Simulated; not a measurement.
System: H2SiO, charge 0, singlet. H2SiO (oxosilane, SMILES O=[SiH2]).
B3LYP-D3(BJ)/def2-TZVP minimum from the program:
```
Si
O 1 1.5195
H 1 1.4808 2 124.04
H 1 1.4808 3 111.91 2 180.00
```

Total energies in cc-pV(T+d)Z, 12 correlated electrons, 6 frozen orbitals. Open shells are spin-unrestricted; no spin-orbit coupling. Cores are frozen in correlated methods. No relativity. The T1 diagnostic of H2OSi (O=[SiH2], singlet) reaches 0.025 in the sets run.

| method | program | energy (Eh) | minus CCSDT(Q) (mEh) |
|---|---|---|---|
| HF | unnamed code | -364.98686 | 389.45 |
| MP2 | unnamed code | -365.34864 | 27.66 |
| CCSD | unnamed code | -365.35883 | 17.47 |
| CCSD(T) | unnamed code | -365.37464 | 1.66 |
| CCSDT(Q) | unnamed code | -365.37630 | 0.00 |

Rough core times of the program's runs on a shared machine: CCSD(T) under 20 s, CCSDT(Q) 5 min.
